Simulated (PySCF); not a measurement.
**Radial density of Th⁴⁹⁺ (thorium, charge +49)**

UHF, [Kr] 4d5, high-spin 6S determinant. All numbers are calculated (PySCF 2.14, scalar relativity by spin-free X2C-1e, in an even-tempered Gaussian basis (18 s from 6.1 bohr⁻², ratio 2.5; 14 p from 8 bohr⁻², ratio 2.5; 8 d from 8 bohr⁻², ratio 2.5; 4 f from 36 bohr⁻², ratio 2.7; 3 g from 54 bohr⁻², ratio 2.7)).

| r (bohr) | 4πr²ρ (e/bohr) | 4πr²(ρα − ρβ) |
| --- | --- | --- |
| 0.0138 | 119.1 | 0.0174 |
| 0.0232 | 123.6 | 0.2015 |
| 0.0390 | 173.3 | 1.5678 |
| 0.0656 | 140.9 | 6.4594 |
| 0.110 | 157.5 | 6.8069 |
| 0.186 | 85.73 | 1.3664 |
| 0.312 | 61.55 | 21.0600 |
| 0.525 | 7.770 | 3.0921 |
| 0.883 | 0.02077 | 0.0114 |

Densities and radii are taken from the X2C orbitals without a picture-change correction, which distorts them close to the nucleus.

Spin-orbit coupling, which splits the p, d and f shells strongly at this Z, is absent. Spin-orbit coupling is strong in this species (close to jj coupling), so the high-spin LS determinant is a model state, not a physical level.
